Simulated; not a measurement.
The numbers below are computed, except where a source is named.
Ts I, configuration [Rn] 5f14 6d10 7s1 7p5 7d1 (a chosen configuration; the ground configuration is not known).

Code: a radial shooting solver on a logarithmic mesh with Libxc functionals. Model: scalar-relativistic Kohn-Sham, BLYP, spin-unpolarised, spherical densities, point nucleus.

Energy parts (hartree):
part                        energy
total                  -53186.0592
kinetic                 76210.6343
electron-nucleus      -147102.3122
Hartree                 18455.3980
exchange-correlation     -749.7794

Orbitals (lengths in bohr, moments of r in powers of bohr):
orbital,occ.,eigenvalue (hartree),<r^4>
1s,2,-8095.362,4.427e-08
2s,2,-1689.643,5.205e-06
2p,6,-1205.942,7.371e-06
3s,2,-457.7732,0.0001897
3p,6,-329.9891,0.0003178
3d,10,-263.2967,0.0002614
4s,2,-134.3185,0.003534
4p,6,-93.24716,0.006341
4d,10,-67.93693,0.007753
4f,14,-45.34130,0.006844
5s,2,-37.00101,0.04934
5p,6,-23.21735,0.09765
5d,10,-13.82908,0.1623
5f,14,-5.36544,0.3250
6s,2,-7.95290,0.7526
6p,6,-4.00721,1.932
6d,10,-1.35596,6.328
7s,1,-1.11803,19.65
7p,5,-0.36354,100.4
7d,1,-0.02027,10380

The highest occupied level is 7d at -0.552 eV. Summed over all electrons, <r^2> = 155.9 bohr^2, which gives a Langevin (diamagnetic) susceptibility term of -123 x 10^-6 cm^3/mol.

Run time: the calculation behind this took 0.2 s of wall time on one thread (processor not recorded).
